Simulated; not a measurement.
The numbers below are computed, except where a source is named.
Q: Coherent X-ray form factor from a spherical all-electron density. Code: a radial shooting solver on a logarithmic mesh with Libxc functionals. Model: scalar-relativistic Kohn-Sham, PBE, spin-polarised, spherical densities, finite nucleus; Fermi nuclear charge, rms radius of each element as measured or else 0.836 A^(1/3) + 0.57 fm.

sin(theta)/lambda (1/angstrom)  f0 (electrons)
0.05                                    83.496
0.1                                     82.033
0.15                                    79.749
0.2                                     76.845
0.25                                    73.540
0.3                                     70.043
0.4                                     63.104
0.5                                     56.826
0.6                                     51.410
0.8                                     42.813
1                                       36.359
1.25                                    30.139
1.5                                     25.168
2                                       18.205

The species is in the configuration that NIST lists as its ground one. Which atom or ion scatters so?

A: The plutonium ion Pu10+, [Hg] 5f2 6p2. Extrapolating in s^2 from the first two rows gives f0(0) = 84.0, near the electron count 84; among species with that count, the fall with angle is slower the higher Z, and the table is that of Z = 94.

Time and hardware: the calculation behind this took 0.31 s of wall time on one thread (processor not recorded).
